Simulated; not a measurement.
A structure relaxed at r2SCAN-D4/def2-SVP, charge 1, singlet:

```xyz
12

C     0.6499    1.2905   -0.9572
C    -0.8994   -1.2760    0.1617
C     0.5620    0.4007    1.4101
C     0.7740    1.2619    0.3583
C    -0.2099    0.2984   -1.6948
C    -0.8824   -0.6468   -1.0611
C    -0.0597   -0.8584    1.2240
H    -0.1550   -1.4560    2.1383
H    -0.1059    0.3682   -2.7855
H     1.2431    1.9265   -1.6272
H     0.7449    0.7244    2.4437
H    -1.6616   -2.0335    0.3897
```

**Question.** Give its formula and point group.

**Answer.** C₇H₅⁺. Point group Cs (tolerance 0.1 Å).

**Question.** Summarise the bond lengths by kind (pairs closer than 1.2 times the sum of covalent radii, bridged metal pairs left out).

**Answer.** 7 × C–C 1.32 to 1.51 Å; 5 × C–H 1.10 Å.

The restricted singlet is unstable towards broken spin symmetry at other levels; at r2SCAN-D4/def2-SVP this wasn't settled. Another isomer (singlet) lies 2.90 eV lower at PBE0-D4/def2-TZVP; other spin states weren't run for this one.

Cost: the r2SCAN-D4/def2-SVP relaxation behind this (12 atoms in its input) needed 17 s of wall time on 4 threads of Arm Neoverse V2. The command was `dft run in.yaml --threads 4 --pin off --events-out ev --progress --plain --max-ram 4787MiB`. The host was shared, and the program was a development build.
